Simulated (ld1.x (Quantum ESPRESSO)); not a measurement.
Building the TM potential for bismuth (Bi) (PBE, scalar-relativistic).

ld1.x (Quantum ESPRESSO) 7.5 was run on this input:

```
&input
   title='Bi', zed=83., rel=1, dft='PBE', iswitch=3,
   config='[Xe] 4f14 5d10 6s2 6p2',
   nld=3, rlderiv=2.85, eminld=-5.0, emaxld=5.0, deld=0.02
 /
 &inputp
   pseudotype=2, tm=.true., lloc=2,
   nlcc=.true., rcore=0.85,
   file_pseudopw='Bi.UPF', file_wfcaegen='ae.wfc', file_wfcncgen='nc.wfc', file_beta='beta', file_chi='chi'
 /
3
6S  1  0   2.00   0.00  1.75  1.75  0.0
6P  2  1   2.00   0.00  2.60  2.60  0.0
5D  3  2  10.00   0.00  1.20  1.20  0.0
 &test
   configts(1)='5d10 6s2 6p2'
 /
```

Command:

```bash
ld1.x < Bi.in > Bi.out
```

Output (shortened: banner, matrices, multipoles, cross overlaps and the repeated all-electron block are left out):

```
Program LD1 v.7.5
     --------------------------- All-electron run ----------------------------

     Bi
     scalar relativistic calculation

     atomic number is 83.00
     dft =PBE   lsd =0 sic =0 latt =0  beta=0.20 tr2=1.0E-14
     Exchange-correlation= PBE
                           (   1   4   3   4   0   0   0)
     mesh =1283 r(mesh) = 100.09897 a.u. xmin = -7.00 dx = 0.01250
     1 Ry =  13.60569312 eV, c = 137.03599908

     n l     nl                  e(Ry)          e(Ha)          e(eV)
     1 0     1S 1( 2.00)     -6666.1098     -3333.0549    -90697.0436
     2 0     2S 1( 2.00)     -1198.1891      -599.0945    -16302.1927
     2 1     2P 1( 6.00)     -1024.7636      -512.3818    -13942.6195
     3 0     3S 1( 2.00)      -289.6843      -144.8421     -3941.3555
     3 1     3P 1( 6.00)      -240.1522      -120.0761     -3267.4376
     4 0     4S 1( 2.00)       -66.9546       -33.4773      -910.9636
     4 1     4P 1( 6.00)       -50.7303       -25.3651      -690.2208
     3 2     3D 1(10.00)      -190.4837       -95.2418     -2591.6627
     5 0     5S 1( 2.00)       -12.1958        -6.0979      -165.9320
     5 1     5P 1( 6.00)        -7.6438        -3.8219      -103.9998
     4 2     4D 1(10.00)       -32.2084       -16.1042      -438.2179
     4 3     4F 1(14.00)       -11.8149        -5.9074      -160.7494
     5 2     5D 1(10.00)        -2.5865        -1.2932       -35.1909
     6 0     6S 1( 2.00)        -1.6250        -0.8125       -22.1096
     6 1     6P 1( 2.00)        -0.8407        -0.4204       -11.4388

     final scf error:  3.4E-15 reached in  23 iterations

     Etot =  -43060.969920 Ry,  -21530.484960 Ha, -585874.342310 eV

     Ekin =   48864.094910 Ry,   24432.047455 Ha,  664829.880073 eV
     Encl = -107611.933534 Ry,  -53805.966767 Ha,-1464134.944042 eV
     Eh   =   16475.523526 Ry,    8237.761763 Ha,  224160.917134 eV
     Exc  =    -788.654821 Ry,    -394.327411 Ha,  -10730.195476 eV

     normalization and overlap integrals

     s(1S/1S) =  1.000000  <r> =   0.0158  <r2> =    0.0003  r(max) =   0.0096
     s(2S/2S) =  1.000000  <r> =   0.0665  <r2> =    0.0052  r(max) =   0.0561
     s(2P/2P) =  1.000000  <r> =   0.0605  <r2> =    0.0045  r(max) =   0.0471
     s(3S/3S) =  1.000000  <r> =   0.1716  <r2> =    0.0337  r(max) =   0.1582
     s(3P/3P) =  1.000000  <r> =   0.1737  <r2> =    0.0350  r(max) =   0.1582
     s(4S/4S) =  1.000000  <r> =   0.3770  <r2> =    0.1603  r(max) =   0.3565
     s(4P/4P) =  1.000000  <r> =   0.4026  <r2> =    0.1841  r(max) =   0.3748
     s(3D/3D) =  1.000000  <r> =   0.1575  <r2> =    0.0290  r(max) =   0.1295
     s(5S/5S) =  1.000000  <r> =   0.8308  <r2> =    0.7730  r(max) =   0.7739
     s(5P/5P) =  1.000000  <r> =   0.9481  <r2> =    1.0128  r(max) =   0.8553
     s(4D/4D) =  1.000000  <r> =   0.4225  <r2> =    0.2059  r(max) =   0.3795
     s(4F/4F) =  1.000000  <r> =   0.4410  <r2> =    0.2321  r(max) =   0.3434
     s(5D/5D) =  1.000000  <r> =   1.2313  <r2> =    1.7535  r(max) =   1.0316
     s(6S/6S) =  1.000000  <r> =   2.1222  <r2> =    5.0738  r(max) =   1.8564
     s(6P/6P) =  1.000000  <r> =   2.8009  <r2> =    8.9251  r(max) =   2.3541

     ------------------------ End of All-electron run ------------------------

     --------------------- Generating NC pseudopotential ---------------------

      Generating local pot.: lloc=2, matching radius rcloc =   1.2000

      Computing core charge for nlcc:

       r > 0.86 : true rho core
       r < 0.86 : rho core = a sin(br)/r    a=  31.57  b=   2.87

      Integrated core pseudo-charge :  14.89

      Wfc   6S  rcut= 1.744  Using Troullier-Martins method

      Wfc   6P  rcut= 2.602  Using Troullier-Martins method

     ------------------- End of pseudopotential generation -------------------

     Computing logarithmic derivative in   2.85745
     Computing logarithmic derivative in   2.85745
     Computing the partial wave expansion
     R is outside the sphere for l=    0 j= 0.00
     R is outside the sphere for l=    1 j= 0.00
       no projector for channel:   2

     ---------------------- Testing the pseudopotential ----------------------

     Bi
     scalar relativistic calculation

     atomic number is 83.00   valence charge is 15.00
     dft =PBE   lsd =0 sic =0 latt =0  beta=0.20 tr2=1.0E-14
     mesh =1283 r(mesh) = 100.09897 xmin = -7.00 dx = 0.01250

     n l     nl             e AE (Ry)        e PS (Ry)    De AE-PS (Ry)
     3 2     5D   1(10.00)       -2.58649       -2.58650        0.00002
     1 0     6S   1( 2.00)       -1.62502       -1.62503        0.00001
     2 1     6P   1( 2.00)       -0.84073       -0.84074        0.00000

     eps = 7.0E-15  iter =  6

     Etot =  -43060.969920 Ry,  -21530.484960 Ha, -585874.342310 eV
     Etotps =  -174.669741 Ry,     -87.334871 Ha,   -2376.502899 eV

     Ekin =      79.355780 Ry,      39.677890 Ha,    1079.690391 eV
     Encl =    -317.692191 Ry,    -158.846095 Ha,   -4322.422453 eV
     Ehrt =     114.376443 Ry,      57.188222 Ha,    1556.170785 eV
     Ecxc =     -54.370393 Ry,     -27.185196 Ha,    -739.746877 eV
     (Ecc =     -32.306037 Ry,     -16.153018 Ha,    -439.546019 eV)
     Epseu=       3.660619 Ry,       1.830309 Ha,      49.805254 eV

     ---------------------- End of pseudopotential test ----------------------
```

Note: ghost states, extra bound levels that the all-electron valence spectrum of the same l lacks: s at -89.2 eV, p at -27.3 eV. A true bound ghost makes a file unfit for plane-wave use.

Generation and configuration tests took about 2.7 s on one core of a shared server CPU.

Transferability test of the new file with ld1.x, input:

```
&input
   title='Bi', zed=83., rel=1, dft='PBE', iswitch=2,
   config='[Xe] 4f14 5d10 6s2 6p2'
 /
 &test
   file_pseudo='Bi.UPF', nconf=8,
   configts(1)='5d10 6s2 6p2',
   configts(2)='5d10 6s2 6p3',
   configts(3)='5d10 6s2 6p1',
   configts(4)='5d10 6s2 6p0',
   configts(5)='5d10 6s0 6p5',
   configts(6)='5d9 6s2 6p4',
   configts(7)='5d10 6s2 6p3.3',
   configts(8)='5d10 6s1 6p4'
 /
```

```bash
ld1.x < Bi.test.in > Bi.test.out
```

Pseudopotential blocks of its output, shortened (energy terms left out; the distinct warnings before each block abridged to one line each):

```
     ---------------------- Testing the pseudopotential ----------------------

     n l     nl             e AE (Ry)        e PS (Ry)    De AE-PS (Ry)
     3 2     5D   1(10.00)       -2.58649       -2.58650        0.00002
     1 0     6S   1( 2.00)       -1.62502       -1.62503        0.00001
     2 1     6P   1( 2.00)       -0.84073       -0.84074        0.00000

     eps = 9.5E-15  iter =  6

     Etot =  -43060.969920 Ry,  -21530.484960 Ha, -585874.342311 eV
     Etotps =  -174.669741 Ry,     -87.334871 Ha,   -2376.502901 eV

     ---------------------- End of pseudopotential test ----------------------

          ---------------------- Testing the pseudopotential ----------------------

     n l     nl             e AE (Ry)        e PS (Ry)    De AE-PS (Ry)
     3 2     5D   1(10.00)       -1.99050       -1.99013       -0.00037
     1 0     6S   1( 2.00)       -1.06401       -1.06314       -0.00088
     2 1     6P   1( 3.00)       -0.33594       -0.33535       -0.00059

     eps = 3.4E-15  iter = 11

     Etot =  -43061.551493 Ry,  -21530.775746 Ha, -585882.255013 eV
     Etotps =  -175.251254 Ry,     -87.625627 Ha,   -2384.414784 eV
     dEtot_ae =      -0.581573 Ry
     dEtot_ps =      -0.581513 Ry,   Delta E=      -0.000060 Ry

     ---------------------- End of pseudopotential test ----------------------

          ---------------------- Testing the pseudopotential ----------------------

     n l     nl             e AE (Ry)        e PS (Ry)    De AE-PS (Ry)
     3 2     5D   1(10.00)       -3.27313       -3.27059       -0.00254
     1 0     6S   1( 2.00)       -2.25679       -2.25754        0.00075
     2 1     6P   1( 1.00)       -1.41074       -1.41134        0.00059

     eps = 2.3E-15  iter =  7

     Etot =  -43059.849300 Ry,  -21529.924650 Ha, -585859.095501 eV
     Etotps =  -173.548245 Ry,     -86.774122 Ha,   -2361.244159 eV
     dEtot_ae =       1.120620 Ry
     dEtot_ps =       1.121497 Ry,   Delta E=      -0.000877 Ry

     ---------------------- End of pseudopotential test ----------------------

          Warning: n=2, l=1 expected 0 nodes, found 1
     ---------------------- Testing the pseudopotential ----------------------

     n l     nl             e AE (Ry)        e PS (Ry)    De AE-PS (Ry)
     3 2     5D   1(10.00)       -4.02884       -4.01915       -0.00968  !
     1 0     6S   1( 2.00)       -2.93979       -2.94029        0.00050
     2 1     6P   1( 0.00)       -2.02934       -2.02934        0.00000

     eps = 1.8E-15  iter =  7

     Etot =  -43058.133641 Ry,  -21529.066820 Ha, -585835.752762 eV
     Etotps =  -171.831189 Ry,     -85.915595 Ha,   -2337.882433 eV
     dEtot_ae =       2.836280 Ry
     dEtot_ps =       2.838552 Ry,   Delta E=      -0.002273 Ry

     ---------------------- End of pseudopotential test ----------------------

          ---------------------- Testing the pseudopotential ----------------------

     n l     nl             e AE (Ry)        e PS (Ry)    De AE-PS (Ry)
     3 2     5D   1(10.00)       -2.22189       -2.23455        0.01266  !
     1 0     6S   1( 0.00)       -1.20873       -1.21185        0.00313
     2 1     6P   1( 5.00)       -0.43113       -0.43152        0.00039

     eps = 4.3E-16  iter = 11

     Etot =  -43060.044661 Ry,  -21530.022330 Ha, -585861.753514 eV
     Etotps =  -173.742130 Ry,     -86.871065 Ha,   -2363.882107 eV
     dEtot_ae =       0.925259 Ry
     dEtot_ps =       0.927611 Ry,   Delta E=      -0.002352 Ry

     ---------------------- End of pseudopotential test ----------------------

          BEWARE! Errors in PS-KS equations
     Warning: n=1, l=0 expected 0 nodes, found 1
     Warning: n=3, l=2 expected 0 nodes, found 1
     ---------------------- Testing the pseudopotential ----------------------

     n l     nl             e AE (Ry)        e PS (Ry)    De AE-PS (Ry)
     3 2     5D   1( 9.00)       -2.31446       -2.38393        0.06947  !
     1 0     6S   1( 2.00)       -1.20696       -1.23582        0.02886  !
     2 1     6P   1( 4.00)       -0.40992       -0.43112        0.02119  !

     eps = 9.9E-17  iter = 20

     Etot =  -43059.772286 Ry,  -21529.886143 Ha, -585858.047668 eV
     Etotps =   -57.957504 Ry,     -28.978752 Ha,    -788.552018 eV
     dEtot_ae =       1.197634 Ry
     dEtot_ps =     116.712237 Ry,   Delta E=    -115.514603 Ry

     ---------------------- End of pseudopotential test ----------------------

          ---------------------- Testing the pseudopotential ----------------------

     n l     nl             e AE (Ry)        e PS (Ry)    De AE-PS (Ry)
     3 2     5D   1(10.00)       -1.83530       -1.83460       -0.00070
     1 0     6S   1( 2.00)       -0.91510       -0.91409       -0.00101
     2 1     6P   1( 3.30)       -0.20185       -0.20121       -0.00064

     eps = 8.2E-15  iter = 11

     Etot =  -43061.631878 Ry,  -21530.815939 Ha, -585883.348711 eV
     Etotps =  -175.331492 Ry,     -87.665746 Ha,   -2385.506472 eV
     dEtot_ae =      -0.661958 Ry
     dEtot_ps =      -0.661750 Ry,   Delta E=      -0.000208 Ry

     ---------------------- End of pseudopotential test ----------------------

          ---------------------- Testing the pseudopotential ----------------------

     n l     nl             e AE (Ry)        e PS (Ry)    De AE-PS (Ry)
     3 2     5D   1(10.00)       -2.10951       -2.11451        0.00501  !
     1 0     6S   1( 1.00)       -1.13925       -1.13995        0.00070
     2 1     6P   1( 4.00)       -0.38533       -0.38514       -0.00019

     eps = 7.1E-15  iter = 12

     Etot =  -43060.810449 Ry,  -21530.405225 Ha, -585872.172598 eV
     Etotps =  -174.509806 Ry,     -87.254903 Ha,   -2374.326870 eV
     dEtot_ae =       0.159471 Ry
     dEtot_ps =       0.159935 Ry,   Delta E=      -0.000464 Ry

     ---------------------- End of pseudopotential test ----------------------
```
